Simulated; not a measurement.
Program: an electronic-structure code.

The input (input.yaml):

```yaml
crystal:
  periodic: [false, false, false]
  atoms:
    - { symbol: "N", position_ang: [-0.860763, 0.949474, 0.762685] }
    - { symbol: B, position_ang: [-0.011679, -0.118919, 0.415752] }
    - { symbol: "N", position_ang: [0.253731, -1.209486, 1.274858] }
    - { symbol: C, position_ang: [0.677491, -0.047195, -1.011065] }
    - { symbol: O, position_ang: [0.03309, 0.921821, -1.890522] }
    - { symbol: H, position_ang: [-1.350162, 1.03728, 1.628779] }
    - { symbol: H, position_ang: [-0.945258, 1.72534, 0.136803] }
    - { symbol: H, position_ang: [-0.106833, -1.279559, 2.204537] }
    - { symbol: H, position_ang: [0.831522, -1.977539, 1.002021] }
    - { symbol: H, position_ang: [1.700122, 0.309458, -0.918659] }
    - { symbol: H, position_ang: [0.731859, -1.021776, -1.502104] }
    - { symbol: H, position_ang: [-0.876121, 0.655901, -2.069083] }
basis:
  gaussian: { orbitals: "6-31G" }
hamiltonian:
  xc: { name: BHLYP }
  dispersion: d4
neb:
  order_check: false
  images: 5
  f_tol: 0.03
  max_iterations: 8
  initial_path: idpp
  final_atoms:
    - { symbol: "N", position_ang: [-0.85778307, 0.95170721, 0.7635825] }
    - { symbol: B, position_ang: [-0.01085528, -0.11796734, 0.41574704] }
    - { symbol: "N", position_ang: [0.25193424, -1.21043562, 1.27324427] }
    - { symbol: C, position_ang: [0.67855412, -0.04618106, -1.01066403] }
    - { symbol: O, position_ang: [0.02994318, 0.9176881, -1.89270769] }
    - { symbol: H, position_ang: [-1.34734148, 1.03929529, 1.62961784] }
    - { symbol: H, position_ang: [-0.94285393, 1.72726871, 0.13746801] }
    - { symbol: H, position_ang: [0.82705787, -1.97970935, 0.99918402] }
    - { symbol: H, position_ang: [-0.10930536, -1.28165444, 2.20259722] }
    - { symbol: H, position_ang: [1.69899682, 0.31643319, -0.91778456] }
    - { symbol: H, position_ang: [0.73833071, -1.02109244, -1.50002638] }
    - { symbol: H, position_ang: [-0.87967882, 0.64944775, -2.06625623] }
  n_images: 5
```

Launched with:

```bash
$ dft run input.yaml --threads 1 --pin off --max-ram 2048MiB --backend cpu --events-out ev --progress --plain --runs-dir out
```

Problem. What happens when this is run?

Solution. The input was rejected before any iteration.

```
Error: YAML parse error: error: line 40 column 3: unknown field `n_images`, expected one of images, spring, climbing, order_check, relax_end_points, f_tol, exx_force_gate, max_iterations, max_displacement, density_extrapolation, optimiser, initial_path, freeze_fraction, magnetization_jump, magnetization_bend, levels_near_fermi, parallel_images, constraints, final_atoms
  --> <input>:40:3
   |
38 |     - { symbol: H, position_ang: [0.73833071, -1.02109244, -1.50002…
39 |     - { symbol: H, position_ang: [-0.87967882, 0.64944775, -2.06625…
40 |   n_images: 5
   |   ^ unknown field `n_images`, expected one of images, spring, climbing, order_check, relax_end_points, f_tol, exx_force_gate, max_iterations, max_displacement, density_extrapolation, optimiser, initial_path, freeze_fraction, magnetization_jump, magnetization_bend, levels_near_fermi, parallel_images, constraints, final_atoms
```

Timing: the BHLYP-D4/6-31G path search behind this (12 atoms in its input) lasted 0.02 s of wall time on one thread of Arm Neoverse V1. The host was shared with other jobs. The program was a development build.
